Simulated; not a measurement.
Values are calculated unless marked as measured or tabulated.
Cm12+, configuration [Xe] 4f14 5d9 5f1 6s2 6p4 (not the ground configuration). Code: a radial shooting solver on a logarithmic mesh with Libxc functionals. Model: scalar-relativistic Kohn-Sham, BLYP, spin-polarised, spherical densities, finite nucleus; open shells are filled with parallel spins first (spin-orbit coupling, left out, can overturn this in heavy ions); Fermi nuclear charge, rms radius 5.8153 fm.

Radial electron density D(r) = 4 pi r^2 rho(r):

```
   r/bohr * D(r) (the largest magnitude, 190, reaches the edge; | marks zero)
0.0005213 |  *
0.0006021 |   *
0.0006953 |    *
0.0007966 |     *
  0.00092 |      *
 0.001063 |        *
 0.001227 |         *
 0.001417 |           *
 0.001624 |             *
 0.001875 |                *
 0.002165 |                  *
 0.002501 |                     *
 0.002888 |                        *
 0.003336 |                           *
 0.003821 |                              *
 0.004413 |                                 *
 0.005097 |                                    *
 0.005886 |                                      *
 0.006798 |                                       *
 0.007788 |                                        *
 0.008995 |                                       *
  0.01039 |                                      *
    0.012 |                                     *
  0.01385 |                                   *
  0.01587 |                                   *
  0.01833 |                                   *
  0.02117 |                                      *
  0.02445 |                                          *
  0.02824 |                                               *
  0.03235 |                                                   *
  0.03736 |                                                      *
  0.04315 |                                                      *
  0.04983 |                                                   *
  0.05755 |                                              *
  0.06646 |                                           *
  0.07614 |                                           *
  0.08794 |                                               *
   0.1016 |                                                    *
   0.1173 |                                                    *
   0.1355 |                                               *
   0.1552 |                                        *
   0.1792 |                                 *
    0.207 |                                 *
    0.239 |                                    *
   0.2761 |                                      *
   0.3163 |                                   *
   0.3653 |                           *
   0.4218 |                   *
   0.4872 |              *
   0.5626 |            *
   0.6446 |           *
   0.7444 |         *
   0.8597 |      *
   0.9929 |    *
    1.147 |   *
    1.324 |  *
    1.517 | *
    1.752 |*
    2.024 *
    2.337 *
    2.699 *
    3.092 *
    3.571 *
```

D(r) has 4 maxima, at r = 0.00785, 0.0398, 0.112, 0.274 bohr, and minima at 0.0161, 0.0703, 0.196 bohr, inside which lie 1.83, 10.80, 30.13 electrons.

The calculation behind this took 0.26 s of wall time on one thread (processor not recorded).
